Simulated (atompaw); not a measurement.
# PBE PAW (atompaw) dataset for caesium, scalar-relativistic all-electron reference.

* Element: Cs
* Generator: atompaw 4.2.0.5
* Type: PAW
* Functional: PBE
* Relativity: scalar-relativistic
* Frozen core: [Kr] 4d10
* Valence charge: 9
* Reference configuration: 5s2 5p6 5d0 6s1 6p0
* Partial waves: 5s (bound): rc 2.25 bohr; 6s (bound): rc 3.00 bohr; 5p (bound): rc 2.85 bohr; 6p (bound, empty): rc 3.00 bohr; 5d (bound, empty): rc 3.00 bohr; 5d channel at 1.65 Ry: rc 3.00 bohr
* Local potential: ultrasoft scheme with l = 3 at 0 Ry, radius 2.05 bohr
* Core correction: smooth core density matched at 1.60 bohr
* Augmentation charge: besselshape compensation charge, radius 2.95 bohr; PAW radius 3.00 bohr; waves and projectors: custom rrkj gramschmidtortho

All-electron outer shells of the reference configuration (PBE, scalar-relativistic, ld1.x):

```json
{"shell": "4p", "level (eV)": "-160.81", "outermost node (bohr)": "0.36", "outermost maximum (bohr)": "0.67"}
{"shell": "4d", "level (eV)": "-74.25", "outermost node (bohr)": "0.33", "outermost maximum (bohr)": "0.72"}
{"shell": "5s", "level (eV)": "-26.73", "outermost node (bohr)": "0.82", "outermost maximum (bohr)": "1.54"}
{"shell": "5p", "level (eV)": "-13.52", "outermost node (bohr)": "0.89", "outermost maximum (bohr)": "1.79"}
{"shell": "6s", "level (eV)": "-2.09", "outermost node (bohr)": "2.11", "outermost maximum (bohr)": "4.80"}
{"shell": "6p", "level (eV)": "-0.74", "outermost node (bohr)": "2.61", "outermost maximum (bohr)": "6.72"}
{"shell": "5d", "level (eV)": "-0.38", "outermost node (bohr)": "1.06", "outermost maximum (bohr)": "3.51"}
```

(1) Is a potential produced?

Answers

(1) No. atompaw 4.2.0.5 stopped with "atompaw: The overlap operator has at least one negative eigenvalue!": the overlap operator built from these waves and projectors is not positive definite.

Timing: the atompaw run behind this lasted 5.3 s of wall time on one thread (processor not recorded).
